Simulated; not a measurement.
Molecule: C2H10O2Si2 (charge 0, singlet). SMILES: [SiH3]OCCO[SiH3]

Atoms: Si1, O2, C3, C4, O5, Si6, H7, H8, H9, H10, H11, H12, H13, H14, H15, H16. Bonds: Si1-O2, Si1-H7, Si1-H8, Si1-H9, O2-C3, C3-C4, C3-H10, C3-H11, C4-O5, C4-H12, C4-H13, O5-Si6, Si6-H14, Si6-H15, Si6-H16.

Optimised bond lengths (Å) and angles (degrees) at several levels: HF/def2-TZVP with the program; SVWN5/def2-TZVP with the program; PBE/def2-TZVP with the program; PBE0/def2-TZVP with the program; wB97X-V/def2-TZVP with the program.

```tsv
coordinate	HF/def2-TZVP	SVWN5/def2-TZVP	PBE/def2-TZVP	PBE0/def2-TZVP	wB97X-V/def2-TZVP
Si1-O2	[?]	1.644	1.663	1.644	1.647
Si1-H7	[?]	1.500	1.499	1.489	1.487
Si1-H9	[?]	1.489	1.490	1.480	1.478
O2-C3	[?]	1.402	1.427	1.409	1.417
C3-C4	1.513	1.502	1.523	1.513	1.517
C3-H10	[?]	1.110	1.105	1.097	1.098
C4-O5	[?]	1.402	1.427	1.409	1.417
O5-Si6	[?]	1.644	1.663	1.644	1.647
O2-Si1-H7	[?]	110.4	111.0	110.8	110.6
O2-Si1-H9	[?]	106.1	105.7	106.3	106.5
```

Q: Some entries are withheld; supply them.

A: 
- Si1-O2, HF/def2-TZVP: 1.623
- Si1-H7, HF/def2-TZVP: 1.478
- Si1-H9, HF/def2-TZVP: 1.470
- O2-C3, HF/def2-TZVP: 1.398
- C3-H10, HF/def2-TZVP: 1.086
- C4-O5, HF/def2-TZVP: 1.398
- O5-Si6, HF/def2-TZVP: 1.623
- O2-Si1-H7, HF/def2-TZVP: 110.7
- O2-Si1-H9, HF/def2-TZVP: 107.2
